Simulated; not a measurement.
The numbers below are computed, except where a source is named.
Problem. Orbital eigenvalues (eV) of the rutherfordium ion Rf+, [Rn] 5f14 6d1 7s2, of relativity; Dirac values are averaged over j with weights 2j + 1. Spin-unpolarised spherical Kohn-Sham, PBEsol, point nucleus unless stated (finite: rms radius 5.9532 fm), a radial shooting solver on a logarithmic mesh with Libxc functionals. A level marked "c x" has the speed of light scaled by that factor and shares open shells by 2j + 1; other Dirac levels either fill j = l - 1/2 first or share by 2j + 1.

shell       non-rel.
4p           -1468.7
4d           -1170.6
4f           -752.10
5s           -368.70
5p           -302.32
5d           -183.39
6s           -57.839
6p           -38.943
5f           -38.894
6d           -12.272
7s           -10.179
7p (empty)   -6.7177

Give the values at the level "Dirac, c x 1.25".

Solution. 
shell       Dirac, c x 1.25  change of magnitude (%)
4p                  -1592.1                    +8.40
4d                  -1166.3                    -0.37
4f                  -714.87                    -4.95
5s                  -455.37                   +23.51
5p                  -332.80                   +10.08
5d                  -179.71                    -2.01
6s                  -71.796                   +24.13
6p                  -41.479                    +6.51
5f                  -30.518                   -21.54
6d                  -10.519                   -14.28
7s                  -11.379                   +11.79
7p (empty)          -6.5926                    -1.86

Of two timed runs behind this, the shorter took 0.15 s of wall time and the longer 0.21 s, on one thread (processor not recorded).
